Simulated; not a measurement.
Pm4+, configuration [Xe] 4f3 (the NIST ground configuration). Calculated with a radial shooting solver on a logarithmic mesh with Libxc functionals: scalar-relativistic Kohn-Sham, SCAN, spin-polarised, spherical densities, finite nucleus; open shells are filled with parallel spins first (spin-orbit coupling, left out, can overturn this in heavy ions); meta-GGA in the generalised Kohn-Sham scheme; Fermi nuclear charge, rms radius 4.962 fm.

Normalised radial functions P(r) = r R(r), r in bohr:

| r | 5s up | 5s down | 5p up |
|---|---|---|---|
| 0.001429 | 0.0542 | 0.0532 | 0.0016 |
| 0.00189 | 0.0675 | 0.0663 | 0.0027 |
| 0.002481 | 0.0826 | 0.0812 | 0.0042 |
| 0.003283 | 0.1004 | 0.0987 | 0.0069 |
| 0.004309 | 0.1191 | 0.1170 | 0.0109 |
| 0.005701 | 0.1381 | 0.1357 | 0.0175 |
| 0.007483 | 0.1537 | 0.1510 | 0.0274 |
| 0.009901 | 0.1620 | 0.1591 | 0.0428 |
| 0.013 | 0.1562 | 0.1535 | 0.0647 |
| 0.0172 | 0.1279 | 0.1256 | 0.0959 |
| 0.02257 | 0.0713 | 0.0701 | 0.1349 |
| 0.02986 | -0.0189 | -0.0186 | 0.1802 |
| 0.03951 | -0.1301 | -0.1278 | 0.2193 |
| 0.05186 | -0.2262 | -0.2222 | 0.2311 |
| 0.06862 | -0.2571 | -0.2525 | 0.1871 |
| 0.09007 | -0.1667 | -0.1637 | 0.0678 |
| 0.1192 | 0.0560 | 0.0551 | -0.1216 |
| 0.1564 | 0.2968 | 0.2916 | -0.2923 |
| 0.207 | 0.3679 | 0.3614 | -0.3198 |
| 0.2717 | 0.1220 | 0.1196 | -0.1091 |
| 0.3595 | -0.3301 | -0.3245 | 0.2676 |
| 0.4718 | -0.5597 | -0.5508 | 0.5010 |
| 0.6243 | -0.2529 | -0.2505 | 0.3242 |
| 0.8195 | 0.4188 | 0.4073 | -0.2155 |
| 1.084 | 0.9508 | 0.9368 | -0.7666 |
| 1.435 | 0.9643 | 0.9656 | -0.9502 |
| 1.883 | 0.6150 | 0.6258 | -0.7333 |
| 2.491 | 0.2390 | 0.2513 | -0.3645 |
| 3.27 | 0.0557 | 0.0603 | -0.1148 |
| 4.327 | 0.0062 | 0.0069 | -0.0193 |

5s up: eigenvalue -86.976 eV, 4 radial nodes at r = 0.0284, 0.112, 0.294, 0.697 bohr, <r> = 1.37 bohr, 90 % of the charge inside 1.95 bohr. 5s down: eigenvalue -85.482 eV, 4 radial nodes at r = 0.0284, 0.112, 0.294, 0.698 bohr, <r> = 1.38 bohr, 90 % of the charge inside 1.97 bohr. 5p up: eigenvalue -64.943 eV, 3 radial nodes at r = 0.100, 0.296, 0.745 bohr, <r> = 1.54 bohr, 90 % of the charge inside 2.21 bohr.

Empty levels of this run are not shown, since the potential may be unsettled where no density lies.

The calculation behind this took 0.28 s of wall time on one thread (processor not recorded).
